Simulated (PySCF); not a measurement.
The vertical singlet excitations below were computed for one of the candidates. The calculation used TDDFT PBE0/def2-SVPD, vertical, gas phase, core orbitals frozen in the response in PySCF 2.14.0, density-fitted response routines. Geometries: GFN2-xTB, one conformer each.

```csv
state,E (eV),f
S1,5.74,0.034
S2,5.77,0.0010
S3,6.11,0.013
S4,6.32,0.0001
S5,6.60,0.018
S6,6.81,0.136
S7,7.02,0.0045
S8,7.16,0.0085
```

Orbital energies (eV): HOMO-3 -10.18, HOMO-2 -7.93, HOMO-1 -7.19, HOMO -6.83, LUMO 0.04, LUMO+1 0.44, LUMO+2 0.84.

Question: Which structure fits? All have the formula C6H9NO.
A. `C=CCC(=C)NC=O`
B. `C=C(C)C(=C)C(N)=O`
C. `C=CC(=O)N(C)C=C`
D. `C=C/N=C\CC(C)=O`
E. `CC(=O)N1CC=CC1`

Answer: E. Its S1, at 5.74 eV, is the highest among the candidates; the nearest of the others has S1 at 5.31 eV. S1 is HOMO→LUMO (97%). Löwdin shares by element: HOMO nitrogen 32%, carbon 17% or more, oxygen 17% (atoms not listed hold the other 34%); LUMO carbon 74% or more, hydrogen 6% or more (atoms not listed hold the other 20%). At the same level the other candidates give, for their lowest levels:
- `C=CCC(=C)NC=O`: 5.31 eV (f 0.009); 5.73 eV (f 0.282); 5.96 eV (f 0.008); 6.03 eV (f 0.037); 6.10 eV (f 0.088); T1 3.76 eV; HOMO -6.83, LUMO -0.57 eV
- `C=CC(=O)N(C)C=C`: 4.61 eV (f 0.069); 4.67 eV (f 0.096); 6.20 eV (f 0.216); 6.27 eV (f 0.312); 6.47 eV (f 0.079); T1 3.62 eV; HOMO -6.69, LUMO -1.27 eV
- `C=C(C)C(=C)C(N)=O`: 4.64 eV (f 0.002); 5.38 eV (f 0.223); 5.63 eV (f 0.028); 5.73 eV (f 0.000); 6.14 eV (f 0.082); T1 3.29 eV; HOMO -7.15, LUMO -1.26 eV
- `C=C/N=C\CC(C)=O`: 4.10 eV (f 0.042); 4.41 eV (f 0.005); 5.32 eV (f 0.018); 5.96 eV (f 0.067); 6.14 eV (f 0.048); T1 3.34 eV; HOMO -6.74, LUMO -1.29 eV
Triplets come from the Tamm–Dancoff approximation.

Run times: 5 timed runs behind this (TDDFT PBE0/def2-SVPD; inputs of 17 atoms) took 41 to 76 s of wall time each (median 61 s), on one thread of Arm Neoverse N1 or Arm Neoverse V1 (where recorded). Some hosts were shared with other jobs.
